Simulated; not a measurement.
Two isomers of C3H7FGe: A = `C/[C]([GeH3])=C\F`, B = `C/C(F)=[CH]/[GeH3]`.

Computed with an electronic-structure code on PBE0-D4/def2-TZVP structures; ΔE is electronic, products minus reactants. CBS: MP2 limit from def2 TZ/QZ plus the TZ coupled-cluster correction, frozen cores. Double bonds are as drawn, so ΔE can hold a change between cis and trans. DFT in def2-TZVPP. B3LYP here is the variant with VWN-RPA as its local correlation; programs differ in this. For Ge outer-core shells are correlated without core-valence functions, which leaves a few kJ/mol of doubt a bond. Scalar relativity is left out up to krypton.

(1) Which is lower in electronic energy at CCSD(T)/CBS, and by how much? (An estimate is asked.)

(2) Give E(B) − E(A) in kJ/mol with B3LYP-D4, MP2/def2-TZVPP, PBE-D4, PBE0-D4, ωB97M-V, r2SCAN-D4, HF/def2-TZVPP. (Estimate.)

Largest T1 diagnostic: 0.012.

## Answers

(1) The program gave: B, by 15.8 kJ/mol.

(2) The program gave: B3LYP-D4 -17.7, MP2/def2-TZVPP -16.2, PBE-D4 -16.3, PBE0-D4 -17.6, ωB97M-V -19.3, r2SCAN-D4 -19.9, HF/def2-TZVPP -22.6. None reverses the order clearly.

In def2-TZVPP, CCSD(T) changes the Hartree–Fock value by +5.8 kJ/mol (the triples alone add +0.8 kJ/mol) and MP2 changes it by +6.4 kJ/mol.

Wall times of runs on species here (12 atoms): PBE-D4/def2-TZVPP single point (2 runs), 3.1 s each; B3LYP-D4/def2-TZVPP single point (2 runs), 6.5 s each; wB97M-V/def2-TZVPP single point (2 runs), 15 s each; CCSD(T)/def2-TZVPP single point (2 runs), 6.5 min each. They ran on 4 threads of Arm Neoverse V1. The hosts were shared, and the program was a development build.
